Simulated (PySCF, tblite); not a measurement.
Isomers of C5H7FSi. All values are computed: GFN2-xTB (tblite) harmonic vibrations without scaling, gas phase. The method is semi-empirical: single wavenumbers can be off by several per cent or more. Modes of hydrogen on silicon can be 10 to 20 % off. One conformer each.

Electronic energies: PBE0/pcSseg-1 single points on the GFN2-xTB geometries (PySCF, gas phase).

```csv
SMILES,"electronic energy, lowest = 0 (kcal/mol)"
C#C[Si@@H]1CC[C@H]1F,40.9
C#C[Si@@H]1CC[C@@H]1F,41.3
C[Si@H]1C=CC(F)=C1,0.0
CC1=C(F)C=C[SiH2]1,7.7
```

Q: How do GFN2-xTB zero-point energies change the relative energies?

A: 
```tsv
SMILES	ZPE (kcal/mol)	of it from modes above 1550 cm⁻¹	electronic (kcal/mol)	with ZPE, lowest = 0 (kcal/mol)	lowest mode (cm⁻¹)	rings
C[Si@H]1C=CC(F)=C1	63.3	34.1	0.0	0.0	91	1
CC1=C(F)C=C[SiH2]1	62.2	32.8	7.7	6.6	105	1
C#C[Si@@H]1CC[C@H]1F	63.1	32.6	40.9	40.7	58	1
C#C[Si@@H]1CC[C@@H]1F	63.1	32.5	41.3	41.1	63	1
```

The zero-point energies span 1.1 kcal/mol, from `CC1=C(F)C=C[SiH2]1` to `C[Si@H]1C=CC(F)=C1`. The order is unchanged.

Q: And how do the electronic energies of GFN2-xTB itself compare?

A: `C[Si@H]1C=CC(F)=C1` 8.2; `CC1=C(F)C=C[SiH2]1` 0.0; `C#C[Si@@H]1CC[C@H]1F` 33.8; `C#C[Si@@H]1CC[C@@H]1F` 34.4 kcal/mol, lowest = 0. Against the energies above, taken from the same isomer `C[Si@H]1C=CC(F)=C1`, the largest difference is 15.9 kcal/mol.

Q: What do entropy and thermal enthalpy add at 298.15 K and 1 bar (rigid rotor, harmonic oscillator, one conformer each)?

A: 
```
               SMILES  point group  symmetry number  S (cal/(mol K))  H − H(0) (kcal/mol)  ZPE + H − H(0) − TS (kcal/mol)
   C[Si@H]1C=CC(F)=C1           C1                1             86.9                 5.59                            42.9
   CC1=C(F)C=C[SiH2]1           Cs                1             86.0                 5.57                            42.1
 C#C[Si@@H]1CC[C@H]1F           C1                1             90.3                 5.88                            42.0
C#C[Si@@H]1CC[C@@H]1F           C1                1             90.0                 5.85                            42.1
```

Wall time of the runs with 14 atoms in the input: PBE0/pcSseg-1 NMR shielding in PySCF (4 runs), 27 to 47 s each. They ran on one thread of Arm Neoverse N1 or Arm Neoverse V1. The times give a sense of scale. The hosts were shared with other jobs.
